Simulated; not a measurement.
Harmonic frequencies (cm⁻¹) at PBE0-D4/def2-TZVP from the program: 126, 137, 175, 179, 196, 332, 352, 394, 497, 512, 539, 609, 699, 729, 1540, 3568, 3671, 3926.

Each molecule was computed in one conformer, which needn't be the lowest.

Q: Which molecule is it?
A. `[F][Ta]([F])([F])([F])[Cl]`
B. `[NH2][Ta](=[O])([OH])[OH]`
C. `[NH2][Ta]([NH2])([F])=[S]`
D. `[NH2][Ta]([OH])(=[S])[Cl]`

A: D.

Wall-clock times of runs on species here: PBE0-D4/def2-TZVP vibrational analysis (4 runs), 61 s to 1.9 min each. They ran on 4 threads of Arm Neoverse V2 (where recorded). Some shared hosts; development build.
